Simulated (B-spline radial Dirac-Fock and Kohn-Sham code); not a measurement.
Level of theory: Dirac-Fock energy differences between relaxed states, corrected for Breit and QED terms; a radial finite-basis atomic code. Free neutral atoms.

Task: Order these X-ray lines by photon energy, lowest first.
A. Rn Mγ
B. Sb Lβ15
C. Si Kα2
D. Ta Mα1
E. Ag Lα2
F. Rh Lγ3

Result: D (1712.2 eV), C (1740.2 eV), E (2979.2 eV), A (3001.1 eV), F (3368.5 eV), B (4101.4 eV).

Values without a named source are computed, but for edge energies of neutral atoms, which are taken from tables.
